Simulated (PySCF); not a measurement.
## C5H7O2: g tensor and hyperfine couplings

Compound: C₅H₇O₂ (doublet state).
SMILES with atom numbers: `[CH3:1][C:2](=[O:3])[O:4][C:5]1[CH2:6][CH2:7]1` (hydrogens: H8, H9, H10 on C1; H11, H12 on C6; H13, H14 on C7)

Cartesian coordinates in Å at the GFN2-xTB level; atoms count from 1:
```xyz
14
C5H7O2 angstrom
C      2.6342    0.1545    0.3460
C      1.2382   -0.3003    0.6725
O      0.9339   -1.3473    1.1837
O      0.3367    0.6471    0.3054
C     -0.9717    0.5132    0.5905
C     -2.1380    0.6386   -0.2894
C     -1.8946   -0.6207    0.5432
H      3.0717   -0.5297   -0.3783
H      2.6210    1.1620   -0.0577
H      3.2421    0.1192    1.2476
H     -2.9481    1.2852    0.0150
H     -1.9964    0.6051   -1.3634
H     -1.5807   -1.5365    0.0573
H     -2.5491   -0.7907    1.3857
```

The hyperfine couplings belong to this conformer and change with its torsions.

Computed, not measured: UKS B3LYP, pcH-1 on C H O, non-relativistic, mean-field spin-orbit, GIAO in PySCF 2.14.0. Geometry: GFN2-xTB, one conformer, isolated molecule. GFN2-xTB frequencies show an imaginary mode (32i cm⁻¹), so this geometry is no minimum at that level. The geometry wasn't refined by DFT: couplings that depend on bond lengths, twists or pyramidal angles can differ widely from those at the functional's own minimum. Stability of the SCF solution: not tested.

```
g1, g2, g3                      : 2.00210, 2.00290, 2.00381
g_iso                           : 2.00294
Form of g                       : rhombic: the two nearest values differ by 47 % of g3 − g1
⟨S²⟩                            : 0.7531 (exact 0.7500)
HOMO–LUMO gap, α and β orbitals : 5.39, 5.71 eV
Total energy                    : -345.11998 Eh
Basis functions                 : 245
```

Hyperfine couplings atom by atom, in MHz; T1 to T3 are the principal values of the dipolar part; ρ(0) is the spin density at the nucleus:

| atom | isotope | a_iso | T1 | T2 | T3 | Mulliken spin population | ρ(0) (bohr⁻³) |
| --- | --- | --- | --- | --- | --- | --- | --- |
| C1 | 13C | -1.9 | -0.5 | -0.3 | 0.8 | 0.00 | -0.0017 |
| C2 | 13C | 3.1 | -3.4 | -1.5 | 4.8 | 0.02 | 0.0027 |
| O3 | 17O | -2.8 | -13.7 | 6.4 | 7.3 | 0.04 | 0.0046 |
| O4 | 17O | -31.6 | -27.6 | 12.8 | 14.8 | 0.03 | 0.0522 |
| C5 | 13C | 363.9 | -70.9 | -65.2 | 136.1 | 0.83 | 0.3237 |
| C6 | 13C | -2.8 | -5.7 | -1.7 | 7.4 | -0.01 | -0.0025 |
| C7 | 13C | -6.6 | -5.8 | -1.8 | 7.6 | -0.01 | -0.0059 |
| H8 | 1H | 3.9 | -1.2 | -1.1 | 2.3 | 0.00 | 0.0009 |
| H9 | 1H | -0.1 | -1.7 | -1.6 | 3.3 | 0.00 | 0.0000 |
| H10 | 1H | 7.0 | -1.1 | -1.0 | 2.1 | 0.00 | 0.0016 |
| H11 | 1H | 60.3 | -6.6 | -4.0 | 10.6 | 0.02 | 0.0135 |
| H12 | 1H | 32.1 | -5.2 | -1.8 | 7.0 | 0.02 | 0.0072 |
| H13 | 1H | 36.1 | -5.4 | -1.3 | 6.7 | 0.02 | 0.0081 |
| H14 | 1H | 67.5 | -6.6 | -4.0 | 10.6 | 0.02 | 0.0151 |

The largest Mulliken spin population is on C5 (+0.83). The angles at C5 add up to 325.7°, so it is pyramidal.

Under fast tumbling the dipolar parts average out, and these isotropic splittings remain: 4 × 1H (H11/H12/H13/H14, I = 1/2, 5 lines) with 1.75 mT and 3 × 1H (H8/H9/H10, I = 1/2, 4 lines) with 0.13 mT.

Class means assume fast exchange of nuclei equivalent by connectivity; if that motion is slow, each nucleus keeps its own coupling. The three 1H nuclei of mean +3.6 MHz run from -0.1 to 7.0 MHz in the frozen geometry. The 1H value of +49.0 MHz is a mean of couplings from 32.1 to 67.5 MHz in this one geometry, not an average over conformers.

The 17O coupling of O4 (-31.6 MHz) shows only in satellite lines or after enrichment, since that isotope makes up about 0.038 % of natural oxygen.

The 13C coupling of C5 (363.9 MHz) shows only in satellite lines or after enrichment, since that isotope makes up about 1.07 % of natural carbon.

The PySCF run behind this (14 atoms in its input) needed 52 s on one thread of Arm Neoverse V1, with a peak memory of 0.95 GiB. The host was shared with other jobs, which can slow a run.
